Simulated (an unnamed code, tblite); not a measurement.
Spin states of MoCp(NO)2F (C₅H₅FMoN₂O₂), each relaxed with PBE-D4/def2-SVP in the unnamed code. Electronic energies in the gas phase.

In the def2 sets Mo takes a core potential; there is no spin–orbit coupling. The xTB rows come from tblite. LC-ωPBE has ω = 0.4 bohr⁻¹. B3LYP takes the VWN-RPA correlation. Correlated methods freeze 10 core orbitals; core or outer-core shells of Mo are correlated, in sets that lack core-valence functions.

Singlet geometry (Cs within 0.1 Å):

```xyz
16

Mo    0.856    0.464   -0.017
C    -0.212   -1.641   -0.419
C    -1.048   -0.562   -0.884
C    -1.445    0.208    0.251
C    -0.856   -0.391    1.424
C    -0.108   -1.527    0.998
H     0.257   -2.411   -1.044
H    -1.338   -0.375   -1.925
H    -2.094    1.093    0.237
H    -0.966   -0.036    2.456
H     0.512   -2.160    1.645
N     0.698    2.243    0.379
O     0.325    3.347    0.586
N     1.424    0.827   -1.717
O     1.527    1.004   -2.883
F     2.468   -0.083    0.913
```

Triplet geometry:

```xyz
16

Mo   -0.578    0.822    0.009
C    -0.288   -1.472    0.779
C     0.974   -0.784    0.803
C     1.319   -0.416   -0.531
C     0.255   -0.861   -1.393
C    -0.724   -1.514   -0.575
H    -0.825   -1.867    1.650
H     1.569   -0.572    1.701
H     2.231    0.104   -0.850
H     0.210   -0.730   -2.481
H    -1.680   -1.920   -0.929
N     0.008    2.246   -0.920
O     0.558    3.033   -1.623
N    -0.255    1.658    1.779
O    -0.318    1.376    2.943
F    -2.457    0.897   -0.362
```

Run but left out: HF/def2-TZVP, MP2/def2-TZVP (singlet: restricted singlet, unstable towards broken spin symmetry).

Only these spin states were relaxed. Higher spins weren't run and may lie lower.

| level | triplet − singlet (kcal/mol) | lowest of these | remarks |
| --- | --- | --- | --- |
| GFN1-xTB | 32.1 | singlet | – |
| r2SCAN-D4/def2-TZVP | 22.1 | singlet | restricted SCF unstable in HF (singlet) |
| B3LYP-D4/def2-TZVP | 21.0 | singlet | restricted SCF unstable in HF (singlet) |
| PBE0-D4/def2-TZVP | 20.7 | singlet | restricted SCF unstable in HF (singlet) |
| RPA@PBE/def2-TZVP | 24.9 | singlet | – |

Task: Estimate the rows for GFN2-xTB, LDA (SPW92)/def2-TZVP, PBE-D4/def2-TZVP, LC-ωPBE/def2-TZVP.

Result: 
```
                level  triplet − singlet (kcal/mol)  lowest of these                                                                           remarks
             GFN2-xTB                          33.0          singlet                                                                                 –
LDA (SPW92)/def2-TZVP                          29.7          singlet                                           restricted SCF unstable in HF (singlet)
     PBE-D4/def2-TZVP                          25.5          singlet                                                                                 –
    LC-ωPBE/def2-TZVP                          14.7          singlet  restricted SCF unstable in HF (singlet), spin-contaminated (⟨S²⟩ 2.23) (triplet)
```

The xTB methods have no spin-polarisation term.

Task: How do the metal–ligand distances follow the spin state?

Result: 
| state | donor atoms | mean metal–ligand distance (Å) | range (Å) | Mulliken spin on the metal (PBE0) |
| --- | --- | --- | --- | --- |
| singlet | 8 | 2.185 | 1.83–2.43 | 0 |
| triplet | 8 | 2.199 | 1.80–2.44 | 0.22 |

⟨S²⟩ at PBE0-D4/def2-TZVP: singlet 0.00 (pure 0.00), triplet 2.04 (pure 2.00). The unpaired electrons of the triplet sit mostly on the ligands.

Run times (inputs of 16 atoms), wall time on 2 threads of AMD EPYC 7R13, plus one NVIDIA H100 GPU: PBE-D4/def2-TZVP single point in the unnamed code (2 runs), 3.2 to 5 s each on one NVIDIA H100 GPU, with 2 threads; r2SCAN-D4/def2-TZVP single point in the unnamed code (2 runs), 3 to 6.5 s each on one NVIDIA H100 GPU, with 2 threads; LC-wPBE/def2-TZVP single point in the unnamed code (2 runs), 3.7 to 11 s each on one NVIDIA H100 GPU, with 2 threads; PBE0-D4/def2-TZVP single point in the unnamed code (2 runs), 4.3 to 12 s each on one NVIDIA H100 GPU, with 2 threads; PBE-D4/def2-SVP relaxation in the unnamed code (2 runs), 17 to 91 s each on one NVIDIA H100 GPU, with 2 threads. Each time covers all that its run computed. The hosts and some GPUs were shared with other jobs. The unnamed code was a development build.
